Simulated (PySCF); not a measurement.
# Steps of a relaxation of Tm(NC)3

Tm(NC)3 (singlet in the valence; each metal's 4f electrons, 12 of them, lie in its core potential, out of spins and levels). PySCF 2.14.0, RKS B3LYP, Tm lcecp-1-SVP with ECP58, N def2-SVP, C def2-SVP; non-relativistic Hamiltonian with scalar-relativistic core potentials where named; density fitting; no spin-orbit coupling. Origin of the start: template. Columns: position (Å) and force (eV/Å). Energies are counted from the last step; some of the 5 steps are shown. Forces carry noise of the integration grid, about 0.01 to 0.03 eV/Å.

Run from Python with OMP_NUM_THREADS=2. Where DIIS fails, smearing, a level shift and second-order steps follow.
It took 22 s on 2 threads of Arm Neoverse V1, on a shared host, from the converged density of the start.

```xyz
7
step 0  E = 0.351 eV
Tm    0.0000    0.0000    0.0000     0.00    0.00    0.00
N     2.2971    0.0000    0.0000    -2.50    0.00    0.00
C     3.4771    0.0000    0.0000     0.84    0.00    0.00
N    -1.1485    1.9893    0.0000     1.25   -2.17    0.00
C    -1.7386    3.0113    0.0000    -0.42    0.73    0.00
N    -1.1485   -1.9893    0.0000     1.25    2.17    0.00
C    -1.7386   -3.0113    0.0000    -0.42   -0.73    0.00
```

```xyz
7
step 1  E = 0.115 eV
Tm    0.0000    0.0000    0.0000     0.00    0.00    0.00
N     2.2336    0.0000    0.0000     0.34    0.00    0.00
C     3.4344    0.0000    0.0000    -1.28    0.00    0.00
N    -1.1168    1.9344    0.0000    -0.17    0.29    0.00
C    -1.7172    2.9743    0.0000     0.64   -1.11    0.00
N    -1.1168   -1.9344    0.0000    -0.17   -0.29    0.00
C    -1.7172   -2.9743    0.0000     0.64    1.11    0.00
```

```xyz
7
step 3  E = 0.000 eV
Tm    0.0000    0.0000    0.0000     0.01    0.00    0.00
N     2.1723    0.0000    0.0000    -0.02    0.00    0.00
C     3.3608    0.0000    0.0000     0.00    0.00    0.00
N    -1.0862    1.8813    0.0000     0.01   -0.02    0.00
C    -1.6804    2.9105    0.0000     0.00    0.00    0.00
N    -1.0861   -1.8813    0.0000     0.01    0.02    0.00
C    -1.6804   -2.9105    0.0000     0.00    0.00    0.00
```

Task: Where does the relaxation end?

Result: It converges at step 4 in D3h:
```xyz
7
step 4  E = 0
Tm    0.0000    0.0000    0.0000
N     2.1711    0.0000    0.0000
C     3.3596    0.0000    0.0000
N    -1.0856    1.8802    0.0000
C    -1.6798    2.9095    0.0000
N    -1.0855   -1.8802    0.0000
C    -1.6798   -2.9095    0.0000
```

Task: How did the contacts change?

Result: 
```
    contact  start (Å)  end (Å)
Tm1–N2 (NC)      2.297    2.171
Tm1–N4 (NC)      2.297    2.171
Tm1–N6 (NC)      2.297    2.171
```


An lcecp potential fixes the number of 4f electrons, so in runs with it no electron can move into or out of that shell.
